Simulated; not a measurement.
Values are calculated unless marked as measured or tabulated.
The manganese ion Mn2+, 23 electrons, occupied as [Ar] 3d5.

Level of theory: non-relativistic Kohn-Sham, XLYP, spin-polarised, spherical densities, point nucleus; open shells are filled with parallel spins first (a radial shooting solver on a logarithmic mesh with Libxc functionals).

Energy parts (hartree):
| part | energy |
|---|---|
| total | -1150.40812 |
| kinetic | 1149.57735 |
| electron-nucleus | -2718.51755 |
| Hartree | 470.48113 |
| exchange-correlation | -51.94905 |

Orbitals (lengths in bohr, moments of r in powers of bohr; r(max) is where P^2 peaks; r(90%) holds 90 % of the orbital's charge):
orbital  occ.  eigenvalue (hartree)      <r>  r(90%)   r(max)
1s up       1             -234.9858  0.06155   0.110  0.04053
1s down     1             -234.9862  0.06155   0.110  0.04053
2s up       1             -27.57954   0.2827   0.438   0.2353
2s down     1             -27.50058   0.2822   0.437   0.2351
2p up       3             -23.73100   0.2485   0.407   0.1894
2p down     3             -23.67148   0.2479   0.406   0.1892
3s up       1              -3.79730   0.8594    1.29   0.7429
3s down     1              -3.60667   0.8641    1.30   0.7441
3p up       3              -2.70013   0.9052    1.40   0.7540
3p down     3              -2.51467   0.9145    1.41   0.7562
3d up       5              -0.95092    1.126    1.93   0.7537
3d down     0              -0.79021    1.216    2.14   0.7684
4s up       0              -0.72935    2.576    3.78    2.251
4p up       0              -0.52577    3.038    4.48    2.637

The highest occupied level is 3d up at -25.876 eV. The density falls to 0.001 e/bohr^3 at r = 3.05 bohr. The spin density at the nucleus is -0.833 e/bohr^3 (1s -0.024, 2s -1.714, 3s 0.905), a Fermi contact field of -43.7 T. Summed over all electrons, <r^2> = 16.39 bohr^2, which gives a Langevin (diamagnetic) susceptibility term of -13 x 10^-6 cm^3/mol.

Timing: the calculation behind this took 0.22 s of wall time on one thread (processor not recorded).
